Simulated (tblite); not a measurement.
Calculated harmonic vibrations of the isolated species, GFN2-xTB (tblite), most abundant isotopes, no scaling. This tight-binding method is rough: wavenumbers can miss measured ones by several per cent, in bad cases by 10 to 20. Modes of hydrogen on boron and silicon can be 10 to 20 % off. One conformer each. Thermal functions are those of the rigid rotor and harmonic oscillator, without mixing of conformers.

Problem. Order these by their heat capacity Cp at 200 K, highest first (cal/(mol K)).
A. `FB(F)C1=CC=CC(Br)=C1`
B. `CC1=CCCP1C(F)(F)F`
C. `[BH3-][N@H+](C)C(CC)CC`
D. `CCC[B@H-]([NH3+])C(C)C`
E. `CN(C)c1occ([SiH3])p1`

Solution. D (33.6), E (32.7), C (31.8), B (30.7), A (26.2).

```json
{"SMILES": "CCC[B@H-]([NH3+])C(C)C", "atoms": "26", "mass (u)": "115.15", "symmetry number": "1", "modes under 300 cm⁻¹": "12", "ZPE (kcal/mol)": "149.3", "S translation (cal/(mol K))": "38.2", "S rotation": "28.0", "S vibration": "24.8", "S": "91.1", "Cp": "33.6"}
{"SMILES": "CN(C)c1occ([SiH3])p1", "atoms": "19", "mass (u)": "159.03", "symmetry number": "1", "modes under 300 cm⁻¹": "9", "ZPE (kcal/mol)": "86.2", "S translation (cal/(mol K))": "39.1", "S rotation": "28.8", "S vibration": "24.0", "S": "92.0", "Cp": "32.7"}
{"SMILES": "[BH3-][N@H+](C)C(CC)CC", "atoms": "26", "mass (u)": "115.15", "symmetry number": "1", "modes under 300 cm⁻¹": "10", "ZPE (kcal/mol)": "148.6", "S translation (cal/(mol K))": "38.2", "S rotation": "27.7", "S vibration": "21.0", "S": "86.9", "Cp": "31.8"}
{"SMILES": "CC1=CCCP1C(F)(F)F", "atoms": "18", "mass (u)": "168.03", "symmetry number": "1", "modes under 300 cm⁻¹": "9", "ZPE (kcal/mol)": "80.5", "S translation (cal/(mol K))": "39.3", "S rotation": "28.6", "S vibration": "20.7", "S": "88.6", "Cp": "30.7"}
{"SMILES": "FB(F)c1cccc(Br)c1", "atoms": "14", "mass (u)": "203.96", "symmetry number": "1", "modes under 300 cm⁻¹": "6", "ZPE (kcal/mol)": "54.4", "S translation (cal/(mol K))": "39.9", "S rotation": "30.2", "S vibration": "16.4", "S": "86.4", "Cp": "26.2"}
```

Entropies and Cp are for 200 K and 1 bar.

Timing: 5 timed runs behind this (GFN2-xTB harmonic vibrations; inputs of 14 to 26 atoms) took 0.44 to 1.1 s of wall time each (median 0.89 s), on one thread of various Arm Neoverse and Intel Xeon processors. The hosts were shared, so the times are rough.
